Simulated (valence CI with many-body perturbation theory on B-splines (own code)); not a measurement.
## Th9+: calculated level list

Computed by relativistic CI+MBPT: three valence electrons over a frozen Dirac-Fock core [Xe] 4f14 5d10, a basis of 7 s, 7 p, 7 d, 7 f, 4 g, 2 h functions for each j, with the one-electron correlation potential Σ1, the two-electron term Σ2, the three-electron term Σ3, Breit, model QED; selected CI, second order for the rest, scaled by the run's own slope (own B-spline code, finite nucleus).

No measured spectrum was set against this ion. As an estimate, levels hold to about 250 cm⁻¹ or 0.2 % of their energy and the worst to 1 %, as in measured heavy ions of charge 2 to 7; those with d or f electrons hold less well.

Levels 1 to 34 of 34, with energies above the lowest level, (6s^2 6p1/2) J=1/2. "Leading %" is the weight of the configuration and term that name the level; weights of strongly mixed levels are sums over their largest components and can fall short, so below about 35 % the name and the second component can differ from the true leading terms, or belong to a minority configuration. In the jj column 3d3/2^4 stands for four electrons in 3d with j = 3/2. Lifetimes count E1, E2, E3, M1 and M2 decay at the calculated energies, and are blank where another channel may lead or the interval is too uncertain; long ones can be off by a factor of two.

```csv
No.,Configuration,Term,J,E (cm⁻¹),Leading %,Leading jj,Lifetime,g
1,6s2 6p,2P°,1/2,0,99,6s^2 6p1/2 (99 %),,0.665
2,6s2 6p,2P°,3/2,87578,99,6s^2 6p3/2 (99 %),149 μs,1.334
3,6s 6p2,4P,1/2,151450,67,6s 6p1/2^2 (93 %),662 ps,2.324
4,5f 6s2,2F°,5/2,173200,99,5f5/2 6s^2 (99 %),81.5 μs,0.856
5,5f 6s2,2F°,7/2,179000,99,5f7/2 6s^2 (99 %),1.39 ms,1.143
6,6s 6p2,4P,3/2,218870,93,6s 6p1/2 6p3/2 (98 %),5.38 ns,1.675
7,6s 6p2,2D,5/2,232380,51,6s 6p1/2 6p3/2 (95 %),1.43 ns,1.388
8,6s 6p2,2D,3/2,250160,68,6s 6p1/2 6p3/2 (92 %),80.3 ps,0.951
9,6s 6p2,2P,1/2,256490,72,6s 6p1/2 6p3/2 (92 %),33.7 ps,1.168
10,5f 6s 6p,4G,5/2,304200,66,5f5/2 6s 6p1/2 (96 %),5.51 ns,0.727
11,6s2 6d,2D,3/2,309590,54,6s^2 6d3/2 (54 %),39.4 ps,0.734
12,6s 6p2,4P,5/2,310110,44,6s 6p3/2^2 (74 %),2.01 ns,1.358
13,5f 6s 6p,4G,7/2,311680,51,5f7/2 6s 6p1/2 (55 %),3.92 ns,1.095
14,5f 6s 6p,4D,7/2,316860,37,5f7/2 6s 6p1/2 (55 %),1.50 ns,1.211
15,5f 6s 6p,4F,5/2,317040,29,5f5/2 6s 6p1/2 (61 %),284 ps,1.103
16,5f 6s 6p,4G,9/2,323120,40,5f7/2 6s 6p1/2 (94 %),1.52 ns,1.214
17,5f 6s 6p,4F,3/2,324760,40,5f5/2 6s 6p1/2 (48 %),39.3 ps,0.737
18,5f 6s 6p,2F,5/2,331050,40,5f7/2 6s 6p1/2 (65 %),182 ps,1.025
19,5f 6s 6p,2G,7/2,332700,60,5f7/2 6s 6p1/2 (86 %),790 ps,1.013
20,6s2 6d,2D,5/2,340730,51,6s^2 6d5/2 (51 %),34.7 ps,1.181
21,6s 6p2,2S,1/2,346500,69,6s 6p3/2^2 (95 %),59.1 ps,1.847
22,6s 6p2,2P,3/2,350080,59,6s 6p3/2^2 (85 %),24.3 ps,1.145
23,5f 6s 6p,4F,7/2,391780,49,5f5/2 6s 6p3/2 (91 %),2.87 ns,1.163
24,5f 6s 6p,4F,9/2,393510,49,5f7/2 6s 6p3/2 (57 %),199 ns,1.251
25,5f 6s 6p,4F,5/2,394220,43,5f5/2 6s 6p3/2 (96 %),1.21 ns,1.101
26,5f 6s 6p,4G,11/2,397720,100,5f7/2 6s 6p3/2 (100 %),184 μs,1.273
27,5f 6s 6p,4D,3/2,397900,77,5f5/2 6s 6p3/2 (96 %),2.51 ns,1.024
28,5f 6s 6p,4D,1/2,400100,100,5f5/2 6s 6p3/2 (100 %),586 ns,-0.003
29,5f 6s 6p,2F,7/2,402430,45,5f7/2 6s 6p3/2 (93 %),1.13 ns,1.195
30,6p3,2P°,3/2,406030,41,6p1/2^2 6p3/2 (90 %),69.8 ps,1.328
31,5f 6s 6p,2F,5/2,406160,46,5f7/2 6s 6p3/2 (78 %),198 ps,1.048
32,5f 6s 6p,2G,9/2,411180,84,5f5/2 6s 6p3/2 (55 %),3.32 ns,1.137
33,6s2 7s,2S,1/2,414480,98,6s^2 7s (98 %),16.4 ps,2.000
34,5f 6s 6p,2D,3/2,420170,78,5f7/2 6s 6p3/2 (87 %),188 ps,0.808
```

The ionisation energy to 6s2 1S_0 of the next ion comes out as 133.99 eV (NIST: 133 ± 2.2 eV (theoretical)). All 34 levels together are meant to be complete up to 422390 cm⁻¹.

The calculation behind this took 85 s on one thread of Arm Neoverse V2. The host was shared with other jobs.
